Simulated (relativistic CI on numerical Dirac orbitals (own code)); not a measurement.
Radial Dirac CI calculation of Rf LXXXV.

Command:

```sh
python run_levels.py task.json out
```

Input:

```
atom Rf  Z=104  charge=84  electrons=20
nucleus A=267  rms_radius_fm=5.9532
hamiltonian dirac-coulomb  breit=on  qed=on  c_scale=1
orbitals kli  potential=per-configuration
slater_scale 1
correlation none
mixing on
grid step=0.0125 r_max=2
scf mixing=0.4 start=green max_iterations=150 tolerance=2e-08 node_fill=0
configurations
  [Ar] 3d2
  [Ne] 3s2 3p5 3d3
  [Ne] 3s 3p6 3d3
  [Ne] 3p6 3d4
  [Ar] 3d 4s
end
```

Output:

```
SCF 1: [Ar] 3d2
 iter      energy (Ha)   residual   last orbital (Ha)
    1    -29541.007547   7.03e+00   -556.52213
    2    -29605.920887   4.15e+00   -504.26759
    3    -29640.138545   9.86e-02   -434.77081
    4    -29640.151209   2.52e-02   -435.21204
    5    -29640.155497   2.02e-04   -434.82730
    6    -29640.155525   3.81e-05   -434.82667
    7    -29640.155531   1.82e-06   -434.82672
    8    -29640.155531   1.87e-08   -434.82668
SCF 2: [Ne] 3s2 3p5 3d3
 iter      energy (Ha)   residual   last orbital (Ha)
    1    -29491.219496   7.05e+00   -556.52213
    2    -29556.967006   4.16e+00   -503.97726
    3    -29591.590020   1.00e-01   -434.17380
    4    -29591.604155   3.05e-02   -434.65730
    5    -29591.609907   1.09e-04   -434.23292
    6    -29591.609907   1.75e-05   -434.23481
    7    -29591.609908   1.81e-06   -434.23519
    8    -29591.609908   1.53e-08   -434.23515
SCF 3: [Ne] 3s 3p6 3d3
 iter      energy (Ha)   residual   last orbital (Ha)
    1    -29428.534356   7.05e+00   -556.52213
    2    -29495.144592   4.16e+00   -504.01388
    3    -29530.146627   1.02e-01   -434.31650
    4    -29530.165857   2.65e-02   -434.81046
    5    -29530.170012   2.06e-04   -434.39594
    6    -29530.170035   3.99e-05   -434.39530
    7    -29530.170041   1.67e-06   -434.39535
    8    -29530.170041   3.43e-08   -434.39532
    9    -29530.170041   7.71e-09   -434.39532
SCF 4: [Ne] 3p6 3d4
 iter      energy (Ha)   residual   last orbital (Ha)
    1    -29315.327853   7.07e+00   -556.52213
    2    -29383.720713   4.17e+00   -503.76103
    3    -29419.526798   1.06e-01   -433.86411
      ... 6 steps not shown
SCF 5: [Ar] 3d 4s
 iter      energy (Ha)   residual   last orbital (Ha)
    1    -29391.537827   6.97e+00   -344.67969
    2    -29452.288979   4.12e+00   -318.94653
    3    -29484.517781   8.67e-02   -284.99741
    4    -29484.516062   2.62e-02   -284.83402
    5    -29484.521774   3.38e-04   -284.65347
    6    -29484.521738   3.40e-05   -284.65548
    7    -29484.521743   1.58e-06   -284.65524
    8    -29484.521744   3.23e-08   -284.65523
    9    -29484.521744   1.08e-08   -284.65523
orbital energies (Ha): 2s -1413.8720  2p1/2 -1383.0661  2p3/2 -1115.7474  3s -548.3972  3p1/2 -535.9657  3p3/2 -465.1352  3d3/2 -448.8445  3d5/2 -434.8267
configuration averages (Ha): Dirac-Coulomb, Breit, QED
  3s2 3p6 3d2                 -29640.155531   50.432846   42.170759
  3s2 3p5 3d3                 -29591.609908   49.899162   42.025391
  3s 3p6 3d3                  -29530.170041   49.990009   41.475085
  3p6 3d4                     -29419.558308   49.585527   40.779837
  3s2 3p6 3d 4s               -29484.521744   50.350423   42.440072
levels: no., configuration, term, J, E (cm-1), weight
   1 3s2 3p6 3d2            3F   2                0.0  0.69
   2 3s2 3p6 3d2            3P   0           324197.1  0.63
   3 3s2 3p6 3d2            3F   3          2922967.1  1.00
   4 3s2 3p6 3d2            3P   2          3054718.1  0.50
   5 3s2 3p6 3d2            1G   4          3091179.6  0.77
   6 3s2 3p6 3d2            3P   1          3132830.6  1.00
   7 3s2 3p5 3d3            3D*  2          3492187.7  0.28
   8 3s2 3p5 3d3            3P*  1          3588831.6  0.25
   9 3s2 3p5 3d3            3F*  3          3610489.0  0.26
  10 3s2 3p5 3d3            3P*  0          3616471.8  0.52
  11 3s2 3p6 3d2            3F   4          5943157.2  0.77
  12 3s2 3p6 3d2            1D   2          6065788.9  0.48
  13 3s2 3p5 3d3            5F*  3          6288402.1  0.38
  14 3s2 3p5 3d3            5G*  4          6353628.6  0.33
lowest total energy -29564.120383 Ha
end: converged
```

Against the reference input this run has: node fill of the KLI weights 0. The reference run ends at -29564.136915 Ha with Breit and QED terms.
